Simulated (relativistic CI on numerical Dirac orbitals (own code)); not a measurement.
# Energy levels of Bh⁸²⁺

Method of calculation: Dirac-Coulomb-Breit CI, KLI orbitals optimised for each configuration, QED by a radiative potential, unscaled Slater integrals (own radial code, finite nucleus).

Configurations in the expansion (outside the closed core [Ne]): 3s2 3p6 3d7, 3s2 3p5 3d8, 3s2 3p4 3d9, 3s 3p6 3d8, 3p6 3d9, 3s 3p5 3d9, 3s2 3p6 3d6 4s, 3s2 3p6 3d6 4p, 3s2 3p4 3d8 4s, 3s2 3p6 3d6 4d, 3s2 3p5 3d7 4s, 3s2 3p6 3d6 4f, 3s2 3p4 3d8 4p, 3s2 3p6 3d5 4s2, 3s2 3p5 3d7 4p, 3s2 3p6 3d6 5s. Levels of other configurations are missing.

The lowest level is 3s2 3p6 3d7 4F_9/2, with 51 % of that term; Hund's rules for 3s2 3p6 3d7 give 4F with J = 9/2, in agreement.

| No. | Configuration | Term | J | E (Ry) | % | Lifetime (s) | jj configuration (%) |
| --- | --- | --- | --- | --- | --- | --- | --- |
| 1 | 3s2 3p6 3d7 | 4F | 9/2 | 0.000 | 51 |  | 3d5/2^3 (100) |
| 2 | 3s2 3p6 3d7 | 2P | 3/2 | 1.672 | 49 |  | 3d5/2^3 (100) |
| 3 | 3s2 3p6 3d7 | 2D | 5/2 | 2.672 | 54 | 3.22e-02 | 3d5/2^3 (100) |
| 4 | 3s2 3p6 3d7 | 4F | 7/2 | 28.647 | 80 | 1.30e-09 | 3d3/2^3 3d5/2^4 (100) |
| 5 | 3s2 3p6 3d7 | 4F | 9/2 | 29.230 | 42 | 2.48e-09 | 3d3/2^3 3d5/2^4 (100) |
| 6 | 3s2 3p6 3d7 | 4P | 3/2 | 29.938 | 38 | 1.35e-09 | 3d3/2^3 3d5/2^4 (100) |
| 7 | 3s2 3p6 3d7 | 2H | 11/2 | 30.131 | 100 | 2.97e-08 | 3d3/2^3 3d5/2^4 (100) |
| 8 | 3s2 3p6 3d7 | 4P | 5/2 | 30.225 | 52 | 2.46e-09 | 3d3/2^3 3d5/2^4 (100) |
| 9 | 3s2 3p6 3d7 | 2P | 1/2 | 30.274 | 52 | 2.01e-09 | 3d3/2^3 3d5/2^4 (100) |
| 10 | 3s2 3p6 3d7 | 2F | 7/2 | 31.258 | 65 | 1.20e-08 | 3d3/2^3 3d5/2^4 (100) |
| 11 | 3s2 3p6 3d7 | 2F | 5/2 | 31.688 | 56 | 4.99e-09 | 3d3/2^3 3d5/2^4 (100) |
| 12 | 3s2 3p6 3d7 | 2D | 3/2 | 34.069 | 89 | 4.72e-09 | 3d3/2^3 3d5/2^4 (100) |
| 13 | 3s2 3p6 3d7 | 4F | 5/2 | 58.042 | 71 | 7.65e-10 | 3d3/2^2 3d5/2^5 (100) |
| 14 | 3s2 3p6 3d7 | 4P | 3/2 | 58.651 | 37 | 8.89e-10 | 3d3/2^2 3d5/2^5 (100) |
| 15 | 3s2 3p6 3d7 | 2H | 9/2 | 58.892 | 54 | 1.47e-09 | 3d3/2^2 3d5/2^5 (100) |
| 16 | 3s2 3p6 3d7 | 2G | 7/2 | 59.206 | 49 | 1.46e-09 | 3d3/2^2 3d5/2^5 (100) |
| 17 | 3s2 3p6 3d7 | 4P | 1/2 | 59.273 | 52 | 1.19e-09 | 3d3/2^2 3d5/2^5 (100) |
| 18 | 3s2 3p6 3d7 | 2D | 5/2 | 62.407 | 62 | 1.32e-09 | 3d3/2^2 3d5/2^5 (100) |
| 19 | 3p5 3d8(3F) | 4G° | 11/2 | 70.276 | 84 | 1.99e-12 | 3p3/2^3 3d5/2^4 (100) |
| 20 | 3p5 3d8(1D) | 2D° | 5/2 | 71.745 | 55 | 4.70e-13 | 3p3/2^3 3d5/2^4 (100) |
| 21 | 3p5 3d8(1D) | 2F° | 7/2 | 71.911 | 52 | 8.75e-13 | 3p3/2^3 3d5/2^4 (100) |
| 22 | 3p5 3d8(3F) | 4F° | 9/2 | 72.470 | 56 | 1.79e-13 | 3p3/2^3 3d5/2^4 (100) |
| 23 | 3p5 3d8(1D) | 2P° | 1/2 | 74.080 | 57 | 1.43e-13 | 3p3/2^3 3d5/2^4 (100) |
| 24 | 3p5 3d8(3F) | 2F° | 7/2 | 75.683 | 45 | 8.30e-14 | 3p3/2^3 3d5/2^4 (99) |
| 25 | 3p5 3d8(1S) | 2P° | 3/2 | 75.935 | 61 | 3.33e-13 | 3p3/2^3 3d5/2^4 (100) |
| 26 | 3p5 3d8(3F) | 2D° | 5/2 | 76.035 | 58 | 1.52e-13 | 3p3/2^3 3d5/2^4 (100) |
| 27 | 3p5 3d8(1S) | 2P° | 3/2 | 77.201 | 46 | 8.89e-14 | 3p3/2^3 3d5/2^4 (99) |
| 28 | 3s2 3p6 3d7 | 2D | 3/2 | 88.251 | 48 | 6.21e-10 | 3d3/2 3d5/2^6 (100) |
| 29 | 3p5 3d8(3F) | 4G° | 9/2 | 99.745 | 63 | 4.68e-13 | 3p3/2^3 3d3/2^3 3d5/2^5 (100) |
| 30 | 3p5 3d8(3F) | 4F° | 7/2 | 100.422 | 33 | 3.49e-13 | 3p3/2^3 3d3/2^3 3d5/2^5 (100) |
| 31 | 3p5 3d8(3P) | 4P° | 5/2 | 101.860 | 42 | 2.51e-13 | 3p3/2^3 3d3/2^3 3d5/2^5 (100) |
| 32 | 3p5 3d8(3F) | 2D° | 3/2 | 101.924 | 43 | 1.79e-13 | 3p3/2^3 3d3/2^3 3d5/2^5 (100) |
| 33 | 3p5 3d8(1G) | 2H° | 11/2 | 101.935 | 84 | 4.19e-13 | 3p3/2^3 3d3/2^3 3d5/2^5 (100) |
| 34 | 3p5 3d8(3F) | 4D° | 5/2 | 101.966 | 50 | 2.31e-13 | 3p3/2^3 3d3/2^3 3d5/2^5 (100) |
| 35 | 3p5 3d8(3P) | 2S° | 1/2 | 102.042 | 37 | 1.78e-13 | 3p3/2^3 3d3/2^3 3d5/2^5 (100) |
| 36 | 3p5 3d8(1G) | 2G° | 7/2 | 102.592 | 47 | 1.96e-13 | 3p3/2^3 3d3/2^3 3d5/2^5 (100) |
| 37 | 3p5 3d8(3P) | 2D° | 5/2 | 103.795 | 36 | 1.08e-13 | 3p3/2^3 3d3/2^3 3d5/2^5 (99) |
| 38 | 3p5 3d8(1G) | 2G° | 7/2 | 104.066 | 37 | 9.41e-14 | 3p3/2^3 3d3/2^3 3d5/2^5 (99) |
| 39 | 3p5 3d8(3P) | 4S° | 3/2 | 104.421 | 39 | 9.96e-14 | 3p3/2^3 3d3/2^3 3d5/2^5 (100) |
| 40 | 3p5 3d8(1G) | 2G° | 9/2 | 104.431 | 66 | 9.69e-14 | 3p3/2^3 3d3/2^3 3d5/2^5 (100) |
| 41 | 3p5 3d8(3P) | 2D° | 3/2 | 105.606 | 55 | 1.26e-13 | 3p3/2^3 3d3/2^3 3d5/2^5 (99) |
| 42 | 3p5 3d8(1G) | 2F° | 5/2 | 106.039 | 74 | 1.29e-13 | 3p3/2^3 3d3/2^3 3d5/2^5 (100) |
| 43 | 3p5 3d8(3P) | 2P° | 1/2 | 106.314 | 67 | 1.39e-13 | 3p3/2^3 3d3/2^3 3d5/2^5 (100) |
| 44 | 3p5 3d8(3F) | 4D° | 3/2 | 130.878 | 29 | 1.45e-13 | 3p3/2^3 3d3/2^2 3d5/2^6 (100) |
| 45 | 3p5 3d8(3F) | 2G° | 7/2 | 131.736 | 37 | 1.42e-13 | 3p3/2^3 3d3/2^2 3d5/2^6 (100) |
| 46 | 3p5 3d8(3F) | 4D° | 1/2 | 131.833 | 65 | 1.36e-13 | 3p3/2^3 3d3/2^2 3d5/2^6 (100) |
| 47 | 3p5 3d8(1D) | 2D° | 5/2 | 131.836 | 28 | 1.39e-13 | 3p3/2^3 3d3/2^2 3d5/2^6 (99) |
| 48 | 3p5 3d8(1S) | 2P° | 3/2 | 134.956 | 46 | 1.41e-13 | 3p3/2^3 3d3/2^2 3d5/2^6 (100) |
| 49 | 3p4(1D) 3d9 | 2F | 7/2 | 144.842 | 50 | 1.08e-13 | 3p3/2^2 3d5/2^5 (100) |
| 50 | 3p4(3P) 3d9 | 4F | 9/2 | 145.014 | 68 | 9.80e-14 | 3p3/2^2 3d5/2^5 (100) |
| 51 | 3p4(3P) 3d9 | 2P | 1/2 | 146.307 | 69 | 8.64e-14 | 3p3/2^2 3d5/2^5 (100) |
| 52 | 3p4(1S) 3d9 | 2D | 5/2 | 148.520 | 71 | 9.97e-14 | 3p3/2^2 3d5/2^5 (100) |
| 53 | 3p4(3P) 3d9 | 2P | 3/2 | 149.429 | 47 | 5.76e-14 | 3p3/2^2 3d5/2^5 (100) |
| 54 | 3p4(1S) 3d9 | 2D | 5/2 | 149.908 | 51 | 4.95e-14 | 3p3/2^2 3d5/2^5 (99) |
| 55 | 3p4(3P) 3d9 | 4P | 3/2 | 175.562 | 29 | 6.87e-14 | 3p3/2^2 3d3/2^3 3d5/2^6 (100) |
| 56 | 3p4(3P) 3d9 | 2F | 7/2 | 176.355 | 37 | 6.94e-14 | 3p3/2^2 3d3/2^3 3d5/2^6 (100) |
| 57 | 3p4(3P) 3d9 | 4P | 1/2 | 176.573 | 56 | 6.61e-14 | 3p3/2^2 3d3/2^3 3d5/2^6 (100) |
| 58 | 3p4(1D) 3d9 | 2F | 5/2 | 176.586 | 34 | 6.75e-14 | 3p3/2^2 3d3/2^3 3d5/2^6 (99) |
| 59 | 3p4(1S) 3d9 | 2D | 3/2 | 179.079 | 72 | 6.59e-14 | 3p3/2^2 3d3/2^3 3d5/2^6 (100) |
| 60 | 3p5 3d8(3F) | 4D° | 7/2 | 230.780 | 44 | 7.09e-15 | 3p1/2 3p3/2^4 3d5/2^4 (100) |
| 61 | 3p5 3d8(3F) | 2G° | 9/2 | 231.765 | 44 | 6.62e-15 | 3p1/2 3p3/2^4 3d5/2^4 (100) |
| 62 | 3p5 3d8(1D) | 2P° | 3/2 | 232.190 | 31 | 6.99e-15 | 3p1/2 3p3/2^4 3d5/2^4 (100) |
| 63 | 3p5 3d8(1D) | 2F° | 5/2 | 232.729 | 39 | 6.73e-15 | 3p1/2 3p3/2^4 3d5/2^4 (100) |
| 64 | 3p5 3d8(1S) | 2P° | 1/2 | 235.238 | 68 | 6.84e-15 | 3p1/2 3p3/2^4 3d5/2^4 (100) |
| 65 | 3p5 3d8(3F) | 4G° | 7/2 | 257.538 | 48 | 1.42e-14 | 3p1/2 3p3/2^4 3d3/2^3 3d5/2^5 (100) |
| 66 | 3p5 3d8(3F) | 4F° | 5/2 | 257.724 | 25 | 1.37e-14 | 3p1/2 3p3/2^4 3d3/2^3 3d5/2^5 (100) |
| 67 | 3p5 3d8(3P) | 4D° | 3/2 | 258.422 | 40 | 1.40e-14 | 3p1/2 3p3/2^4 3d3/2^3 3d5/2^5 (100) |
| 68 | 3p5 3d8(3P) | 4P° | 1/2 | 258.832 | 50 | 1.42e-14 | 3p1/2 3p3/2^4 3d3/2^3 3d5/2^5 (100) |
| 69 | 3p5 3d8(1G) | 2H° | 9/2 | 259.061 | 61 | 1.46e-14 | 3p1/2 3p3/2^4 3d3/2^3 3d5/2^5 (100) |
| 70 | 3s 3d8(3F) | 4F | 9/2 | 261.291 | 83 | 6.05e-15 | 3s 3d5/2^4 (100) |

Energies count from the lowest computed level; ° marks odd parity; lifetimes are radiative, by E1, M1, E2, M2 decay to levels of this space only; some are left blank where a channel outside the calculation adds to the decay or the decay crosses a small, uncertain gap. Percentages are summed over parent terms; the parents shown are those of the largest component, closed shells are left out there. Filled j subshells are mostly left out of the jj labels.

The mean weight of the leading LS term, summed over parents, in these 70 levels is 53 %, and that of the leading jj configuration (from the same eigenvectors) 100 %, so jj coupling describes them better and the LS labels are nominal.

At this charge energies of transitions that change n are usually good to better than 1 %, and those within a shell (Δn = 0) to a few per cent.

LS names give the leading component of a level, which can be under half, so a name can repeat, a term be missing and a line seem to break the LS rules.

Run time: the calculation behind this took 2.3 s of wall time on one thread (processor not recorded).
